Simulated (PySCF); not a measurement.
PySCF input file for B2(mu-H)2(H)4 (B₂H₆), SMILES B.B (of the two monomers; the molecule is their bridged dimer), neutral, multiplicity 1, B3LYP/pcSseg-2. Geometry: B3LYP-D3(BJ)/def2-TZVP. The isomer is the one that the SMILES or the coordinates give; other isomers of the formula were not compared.

```python
import numpy as np
from pyscf import gto, scf, dft
from pyscf.prop.nmr import rks as nmr

mol = gto.M(
    atom='''
    B    -0.00000000    0.00000000    0.87905826
    B     0.00000000   -0.00000000   -0.87905826
    H     0.97414354    0.00000001    0.00000000
    H    -0.00000000    1.03632179    1.45650893
    H     0.00000001   -1.03632180    1.45650893
    H    -0.97414354   -0.00000001   -0.00000000
    H    -0.00000001    1.03632180   -1.45650893
    H     0.00000000   -1.03632179   -1.45650893
    ''',
    basis='pcSseg-2',
    charge=0,
    spin=0,
    max_memory=1600,
    verbose=3,
)
mf = dft.RKS(mol, xc='b3lyp')
mf.grids.level = 3
mf.conv_tol = 1e-10
mf.max_cycle = 100
mf.kernel()
n = nmr.NMR(mf)
n.verbose = 2
n.max_cycle_cphf = 60
sigma = n.kernel()
print('atom   isotropic/ppm   span/ppm')
for i, s in enumerate(sigma):
    w = np.linalg.eigvalsh((s + s.T) / 2)
    print(f'{mol.atom_symbol(i):2s}{i + 1:3d} {w.mean():14.3f} {w[2] - w[0]:11.3f}')
```

Output:

```
converged SCF energy = -53.3141875879486
atom   isotropic/ppm   span/ppm
B   1         78.786      78.865
B   2         78.786      78.865
H   3         32.495       7.196
H   4         27.253       2.968
H   5         27.253       2.968
H   6         32.495       7.196
H   7         27.253       2.968
H   8         27.253       2.968
```

The run converged.
